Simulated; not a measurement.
Someone proposes this structure and relaxes it. ZrCl2(OH), multiplicity 2.

```xyz
5

Zr    -0.1861     0.2516    -0.2530
Cl    -2.0849    -1.0434    -0.3888
Cl    -0.5925     2.1152    -1.4932
O      1.1960    -0.3644     0.7959
H      1.6675    -0.9590     1.3391
```
Charge 0, spin multiplicity 2.

Where does a relaxation with PBE0/def2-TZVP with def2 ECPs, unrestricted take it?

After 12 energy evaluations the energy has fallen by 7.42 kcal/mol and the intended bonds are there, in a shape that is trigonal planar. The end point (C2v): minimum.

Final distances Zr1–Cl2 2.351 Å, Zr1–Cl3 2.351 Å, Zr1–O4 1.892 Å; angles at Zr1 119, 119, 122°.

No other multiplicity that converged ends lower. At the end point <S²> = 0.75. Spin–orbit coupling is left out, which matters for heavy atoms. Bonds are judged by distance (1.2 times the sum of covalent radii, 1.32 for bridging hydrogen, 1.5 where pieces are held stiffly; atoms across a flat four-ring of two O, N, S or halogen bridges, and doubly bridged s-block atoms, are not joined).

The first relaxation and Hessian took roughly 10 core-minutes.
